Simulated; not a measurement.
Reactions of ClFHO2V (`[O]=[V]([OH])([F])[Cl]`).

Gas-phase electronic energies from the program, PBE0-D4/def2-TZVP geometries. CCSD(T)/CBS is the MP2 limit (def2-TZVPP, def2-QZVPP) plus CCSD(T) − MP2 in def2-TZVPP, frozen cores. This one scheme is used for every species. Functionals use def2-TZVPP. For V outer-core shells are correlated without core-valence functions, which leaves a few kJ/mol of doubt a bond. Scalar relativity is left out up to krypton. Each species was taken in one conformer, which may not be the lowest.

| reaction | CCSD(T)/CBS(def2) (kJ/mol) |
| --- | --- |
| `[O]=[V]([OH])([F])[Cl]` + NH₃ → `[NH2][V](=[O])([OH])[Cl]` + H–F | 53 |
| `[O]=[V]([OH])([F])[Cl]` + CH₄ → `[CH3][V](=[O])([OH])[F]` + HCl | 146 |
| `[O]=[V]([OH])([F])[Cl]` + H–F → `[O]=[V]([OH])([F])[F]` + HCl | 2 |
| `[O]=[V]([OH])([F])[Cl]` + H₂O → `[O]=[V]([OH])([OH])[Cl]` + H–F | 16 |
| `[O]=[V]([OH])([F])[Cl]` + HCl → `[O]=[V]([OH])([Cl])[Cl]` + H–F | ? |
| `[O]=[V]([OH])([F])[Cl]` + H₂O → `[O]=[V]([OH])([OH])[F]` + HCl | ? |
| `[O]=[V]([OH])([F])[Cl]` + CH₄ → `[CH3][V](=[O])([F])[Cl]` + H₂O | ? |
| `[O]=[V]([OH])([F])[Cl]` + H–F → `[O]=[V]([F])([F])[Cl]` + H₂O | -7 |
| `[O]=[V]([OH])([F])[Cl]` + CH₃OH → `C[O][V](=[O])([OH])[F]` + HCl | -3 |
| `[O]=[V]([OH])([F])[Cl]` + NH₃ → `[NH2][V](=[O])([F])[Cl]` + H₂O | 19 |

(1) Fill in the missing values. (Best estimate.)

Largest T1 diagnostic: 0.033, for `[NH2][V](=[O])([OH])[Cl]`, so its coupled-cluster energy is less sure.

Answers

(1) The calculation gave: `[O]=[V]([OH])([F])[Cl]` + HCl → `[O]=[V]([OH])([Cl])[Cl]` + H–F: -4.1 kJ/mol; `[O]=[V]([OH])([F])[Cl]` + H₂O → `[O]=[V]([OH])([OH])[F]` + HCl: +19.3 kJ/mol; `[O]=[V]([OH])([F])[Cl]` + CH₄ → `[CH3][V](=[O])([F])[Cl]` + H₂O: +113.0 kJ/mol.

Wall times of runs on species here (2 to 10 atoms): PBE0-D4/def2-TZVPP single point (17 runs), 0.15 to 11 s each on 2 to 4 threads, plus one NVIDIA H100 GPU for one of the runs; CCSD(T)/def2-TZVPP single point (17 runs), 0.25 s to 8.8 min each on 2 to 4 threads, plus one NVIDIA H100 GPU for one of the runs. They ran on various AMD EPYC, Arm Neoverse and Intel Xeon processors (where recorded). Some hosts and some GPUs were shared, and the program was a development build.
